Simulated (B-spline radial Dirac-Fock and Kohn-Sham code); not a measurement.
**Binding energies of Rn⁵²⁺**

System: radon as Rn⁵²⁺, configuration 1s2 2s2 2p6 3s2 3p6 3d10 4s2 4p4; nuclear rms radius 5.6915 fm (A = 222).

Input of the calculation (task.json; shells as n, l, electrons):

```json
{"items": [{
  "Z": 86,
  "q": 52,
  "cfg": [[1, 0, 2], [2, 0, 2], [2, 1, 6], [3, 0, 2], [3, 1, 6], [3, 2, 10], [4, 0, 2], [4, 1, 4]],
  "A": 222,
  "rrms": 5.6915,
  "do": ["binding"]
}]}
```

Run with: `python xray_run.py task.json out`

Model: relaxed Dirac-Fock hole states (ΔSCF) with Breit and QED corrections and a finite nucleus. Program: a B-spline atomic structure program. The model has no electron correlation. Energies are counted from the vacuum level. Subshells whose hole state is unreliable or did not converge are left out.

All terms are in eV, carry their sign (relaxation lowers the binding energy) and add up to the binding energy; ⟨r⟩ is the mean radius of the orbital in the initial state.

```tsv
subshell	−ε (Koopmans)	relaxation	Breit	self-energy	vacuum polarisation	binding energy	⟨r⟩ (bohr)
K	101927.7	-60.53	-381.86	-261.16	59.33	101283.5	0.015
L1	21019.1	-23.28	-46.85	-40.96	8.86	20916.9	0.062
L2	20305.7	-28.04	-76.16	-2.35	0.78	20199.9	0.051
M1	7232.2	-4.88	-10.13	-9.91	2.11	7209.4	0.160
M2	6917.3	-5.66	-16.38	-0.82	0.20	6894.6	0.151
M4	5769.5	-6.37	-7.64	0.65	-0.10	5756.0	0.144
M5	5632.1	-5.87	-5.24	0.29	-0.09	5621.2	0.149
N1	3440.9	-0.58	-3.36	-3.26	0.70	3434.4	0.320
N2,3	3156.9	-0.58	-3.67	-0.31	0.00	3152.3	0.338
```

For the deepest level, K (1s), the Breit terms make up -0.377 % of the binding energy, QED -0.199 % and orbital relaxation -0.060 %.

Spin-orbit splittings: 3d 134.9 eV.

Going to the tabulated ground configuration of the next ion removes an electron from N2,3 (4p), computed at 3152.3 eV. NIST lists 3082 ± 4 eV as the ionisation energy of this species (theoretical), -70.31 eV from the computed value. Where a p, d or f shell is open in either ion the computed value averages over both j values and all terms, while the table refers to the lowest levels; that difference holds spin-orbit splitting (largest in heavy or highly charged ions), term energies where several electrons share open shells, and correlation, and it can reach 10 % or more.
